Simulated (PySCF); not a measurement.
## Core-level binding energies of (Me2Al-mu-NH2)2

Species: (Me2Al-mu-NH2)2, C₄H₁₆Al₂N₂.
Structure used (PBE0-D3(BJ)/def2-SVP), in Å, numbered top down from 1:
```
atom  x, y, z in Å
Al1    1.334   -0.339   -0.338
C2     2.741    0.953    0.135
C3     1.666   -2.056   -1.238
N4     0.141   -0.613    1.211
Al5   -1.350    0.335    0.332
C6    -2.772   -0.943   -0.129
C7    -1.657    2.058    1.231
N8    -0.160    0.599   -1.221
H9     3.476    0.522    0.836
H10    3.312    1.285   -0.749
H11    2.335    1.861    0.614
H12    2.172   -1.924   -2.210
H13    2.312   -2.719   -0.637
H14    0.733   -2.614   -1.437
H15   -0.048   -1.591    1.431
H16    0.469   -0.182    2.075
H17   -2.379   -1.849   -0.624
H18   -3.518   -0.502   -0.813
H19   -3.328   -1.281    0.763
H20   -2.316    2.720    0.642
H21   -2.142    1.931    2.214
H22   -0.719    2.614    1.406
H23    0.026    1.575   -1.450
H24   -0.487    0.159   -2.082
```

Level of theory: PySCF, delta-SCF UKS SCAN, pcX-2 on the ionised atom, pcseg-1 elsewhere, spin-free X2C. Binding energies are ΔSCF values: E(core-ionised, relaxed orbitals) − E(ground state) at a fixed geometry, referred to the vacuum level.

**Question.** List the computed XPS lines with their assignment.

**Answer.** 
```json
{"atom(s)": "Al1/Al5", "environment": "aluminium bonded to 2 C and 2 N", "level": "Al 1s", "binding energy (eV)": "1565.44", "count": "2"}
{"atom(s)": "N4/N8", "environment": "nitrogen bonded to 2 Al and 2 H", "level": "N 1s", "binding energy (eV)": "404.87", "count": "2"}
{"atom(s)": "C2/C3/C6/C7", "environment": "carbon bonded to Al and 3 H", "level": "C 1s", "binding energy (eV)": "289.14", "count": "4"}
```

**Question.** What is the longest wavelength that can ionise Al 1s of Al1/Al5 vertically?

**Answer.** λ = hc/E = 12398.42 eV Å / 1565.44 eV = 7.920 Å.

Topologically equivalent atoms share the value of their first member; where this conformer doesn't relate them by symmetry, their own values could differ. The structure is a single PBE0-D3(BJ)/def2-SVP conformer in the gas phase; no vibrational or solvent corrections.

Hardware: AMD EPYC 9R45, 2 threads, shared host with 96 logical CPUs at a one-minute load of 63. Cost: 37 s wall, 1.7 min CPU, 1.1 GiB resident at most.
